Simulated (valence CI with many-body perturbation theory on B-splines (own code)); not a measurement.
## From CI to CI+MBPT in Pa52+

Computed by valence CI with perturbative core correlation (CI+MBPT): three valence electrons over a frozen Dirac-Fock core [Kr], radial functions for each j: 9 s, 9 p, 10 d, 8 f, 5 g, 3 h, 1 i, with the one-electron correlation potential Σ1, the two-electron term Σ2, the three-electron term Σ3, Breit, model QED; selected CI, second order for the rest (own B-spline code, finite nucleus).

The last digits are not significant, and no measured levels were compared; by estimate large intervals hold to a few tenths of a per cent, small ones and those within an open d or f shell to about a per cent. The list stops below the first excitations out of the core. Only levels of the ground parity were solved; by the run's estimate the other parity begins above the list, which can be wrong where configurations are misplaced.

Each rung adds one term. CI alone is the Dirac-Coulomb CI over the frozen core; QED comes last and gives the full result, which names the levels. Energies are above (4d3/2^3) J=3/2 on the same rung, in eV.

Levels are named by their leading jj configuration (3d3/2^4 stands for four electrons in 3d with j = 3/2), which in mixed levels can hold well under half, so a name can repeat and another be missing. Letters in brackets count levels of one name in rising energy.

| Level | CI alone | + Σ1 | + Σ2 | + Σ3 | + Breit | Full |
| --- | --- | --- | --- | --- | --- | --- |
| (4d3/2^2 4d5/2) J=5/2 [a] | 51.63 | 51.80 | 51.90 | 51.91 | 50.92 | 51.05 |
| (4d3/2^2 4d5/2) J=3/2 | 54.51 | 54.67 | 54.66 | 54.73 | 53.80 | 53.93 |
| (4d3/2^2 4d5/2) J=9/2 | 57.85 | 58.02 | 57.72 | 57.72 | 56.45 | 56.58 |
| (4d3/2^2 4d5/2) J=7/2 | 57.79 | 57.96 | 57.77 | 57.74 | 56.56 | 56.69 |
| (4d3/2^2 4d5/2) J=1/2 | 57.55 | 57.71 | 57.63 | 57.70 | 56.73 | 56.86 |
| (4d3/2^2 4d5/2) J=5/2 [b] | 70.19 | 70.36 | 70.08 | 70.03 | 69.06 | 69.19 |
| (4d3/2 4d5/2^2) J=7/2 [a] | 107.94 | 108.27 | 108.44 | 108.45 | 106.43 | 106.70 |
| (4d3/2 4d5/2^2) J=9/2 | 111.08 | 111.41 | 111.40 | 111.42 | 109.23 | 109.50 |
| (4d3/2 4d5/2^2) J=3/2 [a] | 112.74 | 113.06 | 113.28 | 113.26 | 111.38 | 111.66 |
| (4d3/2 4d5/2^2) J=1/2 | 114.42 | 114.75 | 114.87 | 114.92 | 113.00 | 113.28 |
| (4d3/2 4d5/2^2) J=5/2 [a] | 114.95 | 115.28 | 115.21 | 115.15 | 113.23 | 113.50 |
| (4d3/2 4d5/2^2) J=11/2 | 116.54 | 116.87 | 116.55 | 116.54 | 114.20 | 114.47 |
| (4d3/2 4d5/2^2) J=5/2 [b] | 120.42 | 120.75 | 120.57 | 120.50 | 118.49 | 118.77 |
| (4d3/2 4d5/2^2) J=7/2 [b] | 120.62 | 120.94 | 120.65 | 120.60 | 118.50 | 118.77 |
| (4d3/2 4d5/2^2) J=3/2 [b] | 130.62 | 130.95 | 131.04 | 130.94 | 129.10 | 129.37 |
| (4d5/2^3) J=9/2 | 167.09 | 167.58 | 167.79 | 167.77 | 164.70 | 165.11 |
| (4d5/2^3) J=3/2 | 173.59 | 174.08 | 174.26 | 174.23 | 171.37 | 171.78 |
| (4d5/2^3) J=5/2 | 178.68 | 179.17 | 179.58 | 179.47 | 176.65 | 177.06 |

Problem. How does the ionisation energy move along the ladder, and which term matters most?

Solution. CI alone 3039.8, + Σ1 3042.8, + Σ2 3044.7, + Σ3 3044.7, + Breit 3042.0, + QED 3042.2 eV. The largest step is Σ1, 3.1 eV. NIST lists 3040 ± 4 eV (theoretical).

Cost: the run behind this needed 51 s of wall time on one thread of Arm Neoverse V2. The host was shared with other jobs, which can slow a run.
